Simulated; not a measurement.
An input meant for the cluster B₉N₉ (charge 0, singlet).

```yaml
crystal:
  periodic: [false, false, false]
  atoms:
    - {symbol: B, position_ang: [-2.915822, -2.149893, 0.049155]}
    - {symbol: B, position_ang: [1.619207, -3.272897, -0.160617]}
    - {symbol: B, position_ang: [3.329239, -1.468075, -0.166819]}
    - {symbol: B, position_ang: [-0.851127, -3.538742, -0.076468]}
    - {symbol: B, position_ang: [2.004967, 3.026195, 0.008763]}
    - {symbol: B, position_ang: [3.476728, 1.017387, -0.100207]}
    - {symbol: B, position_ang: [-3.621100, 0.238293, 0.151488]}
    - {symbol: B, position_ang: [-2.634409, 2.522202, 0.177057]}
    - {symbol: B, position_ang: [-0.407675, 3.625548, 0.117679]}
    - {symbol: N, position_ang: [-3.680041, -1.077944, 0.114373]}
    - {symbol: N, position_ang: [3.833978, -0.250543, -0.148102]}
    - {symbol: N, position_ang: [-3.527797, 1.552834, 0.186999]}
    - {symbol: N, position_ang: [0.430479, -3.842554, -0.135567]}
    - {symbol: N, position_ang: [2.792554, -2.672184, -0.184100]}
    - {symbol: N, position_ang: [-1.715777, 3.467837, 0.165330]}
    - {symbol: N, position_ang: [3.086627, 2.275449, -0.051456]}
    - {symbol: N, position_ang: [0.903935, 3.748714, 0.069026]}
    - {symbol: N, position_ang: [-2.123984, -3.201627, -0.016523]}
basis:
  gaussian: {orbitals: STO-3G}
hamiltonian: {xc: {name: HF}}
correlation: {active_space: {window: {electrons: 6, orbitals: 2}}}
accuracy: high
output: {forces: true}
```

```sh
$ dft run in.yaml --threads 4 --pin off --events-out ev --progress --plain --max-ram 6963MiB
```

It prints (some lines left out):

```
Functional definition: HF
1893 factors; integrals over basis functions are off by at most 2.5e-8 eV
mean field evaluation 1: about -19136.1348 eV, gradient 5.5e1 eV
mean field evaluation 2: about -19136.3327 eV, gradient 5.5e1 eV
mean field evaluation 4: about -19145.7381 eV, gradient 3.6e0 eV
mean field evaluation 8: about -19145.8153 eV, gradient 2.3e-5 eV
mean field -19145.81525846 eV, -703.5957332489 hartree, gradient 2.0e-8 eV, S^2 0.000000; 0 other end points of the search recorded, 0 dependent functions left out
reference -19145.81525846 eV, -703.5957332489 hartree; 54, 54 occupied and 36, 36 virtual orbitals, 1893 factors
Error: 6 electrons in 2 orbitals form no window around the highest filled level of the reference
```

(1) What is wrong with this run?

## Answers

(1) The active space doesn't fit the electrons. The run stopped with an error.

The calculation behind this (18 atoms in its input) lasted 1.5 s of wall time on 4 threads of Arm Neoverse V2. The host was shared with other jobs. The program was a development build.
